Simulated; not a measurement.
Correlation energies from several functionals, in hartree. Species: Si2+ [Ne] 3s2; Cm3+ [Rn] 5f7; F2+ [He] 2s2 2p3; Hf4+ [Xe] 4f14. All-electron calculation, non-relativistic Kohn-Sham, exchange-only B88, spin-polarised, spherical densities, point nucleus. Program: a radial shooting solver on a logarithmic mesh with Libxc functionals. Every spin shell is full or empty, so the densities are truly spherical. Functionals are evaluated on that one density, not self-consistently.

functional      Si2+     Cm3+       F2+     Hf4+
PW92        -0.96739  -10.021  -0.48629  -7.1713
PZ          -0.96516  -10.025  -0.47816  -7.1756
Chachiyo    -0.95008  -9.9110  -0.47031  -7.0923
LYP         -0.49746  -5.1386  -0.21816  -3.7318
P86         -0.49433  -6.6933  -0.21384  -4.6786
PW91        -0.47921  -6.4001  -0.21754  -4.4722
TPSS        -0.43715  -5.9704  -0.19923  -4.1571
SCAN        -0.43760  -6.0249  -0.19576  -4.2038
r2SCAN      -0.44137  -6.0351  -0.19710  -4.2199
B95         -0.51691  -7.4812  -0.22165  -5.1859

Time and hardware: 4 timed runs behind this took 0.08 to 0.29 s of wall time each, on one thread (processor not recorded).
